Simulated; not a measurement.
Cu(IMe)F (C₅H₈CuFN₂). Charge 0, multiplicity 1. Geometry PBE-D4/def2-SVP, basis def2-TZVP.

Cartesian coordinates in Å:
```
Cu 0.858 -0.276 2.193
C 0.187 -0.062 0.482
N -0.499 1.013 -0.030
C -0.809 2.202 0.744
C -0.841 0.811 -1.359
C -0.360 -0.426 -1.703
N 0.260 -0.939 -0.573
C 0.911 -2.234 -0.488
H -0.315 3.095 0.312
H -1.904 2.373 0.783
H -0.428 2.036 1.771
H -1.392 1.551 -1.947
H -0.411 -0.974 -2.650
H 1.293 -2.344 0.545
H 0.193 -3.051 -0.703
H 1.759 -2.297 -1.200
F 1.498 -0.478 3.822
```

```csv
run,HOMO (eV),LUMO (eV)
A,-6.21,-0.35
B,-6.11,-0.44
C,-4.83,-1.34
D,-4.89,-1.19
E,-7.46,0.58
F,-4.75,-1.23
```

Question: The runs used BHLYP, BLYP, PBE, PBE0, r2SCAN, r2SCAN0. Estimate which is which.

Answer: A r2SCAN0 (25 % exact exchange); B PBE0 (25 % exact exchange); C PBE (0 % exact exchange); D r2SCAN (0 % exact exchange); E BHLYP (50 % exact exchange); F BLYP (0 % exact exchange). Exact exchange lowers occupied and raises empty levels; among semilocal functionals meta-GGAs tend to open the gap a little, and such runs are hard to tell apart. The gap grows from 3.49 eV (PBE) to 8.04 eV (BHLYP).

Time and hardware: 6 timed runs behind this (inputs of 17 atoms) took 9 to 28 s of wall time each (median 16 s), on 4 threads of Intel Xeon Platinum 8259CL. For example: PBE-D4/def2-TZVP single point, 9 s. The hosts were shared, so the times are rough. The program was a development build.
